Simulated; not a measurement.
Po0.25+, 83.75 electrons, occupied as [Xe] 4f14 5d10 6s1.75 6p4 (fractional occupations, a model configuration).

Calculated with a radial shooting solver on a logarithmic mesh with Libxc functionals: Dirac Kohn-Sham, PBE, spin-unpolarised, spherical densities, finite nucleus; open shells fill j = l - 1/2 first; Fermi nuclear charge, rms radius 5.5628 fm.

Energy parts (Ry):
| part | energy |
|---|---|
| total | -44480.5425 |
| kinetic | 52192.3667 |
| electron-nucleus | -112900.1536 |
| Hartree | 17041.1253 |
| exchange-correlation | -813.8809 |

Orbitals (lengths in bohr, moments of r in powers of bohr):
\begin{tabular}{lrrrr}
orbital & occ. & eigenvalue (Ry) & <r> & <r^4> \\ \hline
1s1/2 & 2 & -6838.072 & 0.01554 & 3.139e-07 \\
2s1/2 & 2 & -1233.217 & 0.06468 & 0.00004450 \\
2p1/2 & 2 & -1186.023 & 0.05291 & 0.00002605 \\
2p3/2 & 4 & -1005.503 & 0.06208 & 0.00004326 \\
3s1/2 & 2 & -299.3621 & 0.1681 & 0.001600 \\
3p1/2 & 2 & -277.8683 & 0.1587 & 0.001379 \\
3p3/2 & 4 & -237.3116 & 0.1754 & 0.002000 \\
3d3/2 & 4 & -201.9811 & 0.1521 & 0.001301 \\
3d5/2 & 6 & -193.4157 & 0.1571 & 0.001452 \\
4s1/2 & 2 & -69.71244 & 0.3700 & 0.03446 \\
4p1/2 & 2 & -60.29585 & 0.3704 & 0.03604 \\
4p3/2 & 4 & -50.23467 & 0.4052 & 0.05124 \\
4d3/2 & 4 & -34.89005 & 0.4079 & 0.05787 \\
4d5/2 & 6 & -33.01238 & 0.4189 & 0.06415 \\
4f5/2 & 6 & -13.05784 & 0.4261 & 0.08916 \\
4f7/2 & 8 & -12.61850 & 0.4321 & 0.09421 \\
5s1/2 & 2 & -12.71333 & 0.8104 & 0.7726 \\
5p1/2 & 2 & -9.39530 & 0.8595 & 1.014 \\
5p3/2 & 4 & -7.40196 & 0.9470 & 1.504 \\
5d3/2 & 4 & -2.71932 & 1.153 & 3.859 \\
5d5/2 & 6 & -2.46636 & 1.193 & 4.468 \\
6s1/2 & 1.75 & -1.36651 & 2.052 & 34.54 \\
6p1/2 & 2 & -0.67046 & 2.510 & 85.99 \\
6p3/2 & 2 & -0.48642 & 2.890 & 154.7 \\
\end{tabular}

The highest occupied level is 6p3/2 at -6.618 eV. The density falls to 0.001 e/bohr^3 at r = 4.62 bohr. Summed over all electrons, <r^2> = 72.14 bohr^2, which gives a Langevin (diamagnetic) susceptibility term of -57.1 x 10^-6 cm^3/mol. The electron density at the nucleus is 3.216e+06 e/bohr^3.

The run behind this took 0.16 s (wall time) on one thread (processor not recorded).
